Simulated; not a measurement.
Q: The neptunium ion Np13+ is in [Hg]. All-electron calculation, Dirac Kohn-Sham, PBE, spin-unpolarised, spherical densities, finite nucleus; Fermi nuclear charge, rms radius of each element as measured or else 0.836 A^(1/3) + 0.57 fm. Program: a radial shooting solver on a logarithmic mesh with Libxc functionals. Sub-shells are occupied by j as written (lower j first in brackets). One electron is removed from 6s1/2, 5p3/2, 5d5/2, 5d3/2 in turn, with full relaxation. Which removal costs least, and what does each cost?

A: 6s1/2 238.04 eV; 5d5/2 314.14 eV; 5d3/2 323.98 eV; 5p3/2 420.23 eV. The 6s1/2 electron leaves first.

Run times: 5 timed runs behind this took 0.14 to 0.15 s of wall time each (median 0.14 s), on one thread (processor not recorded).
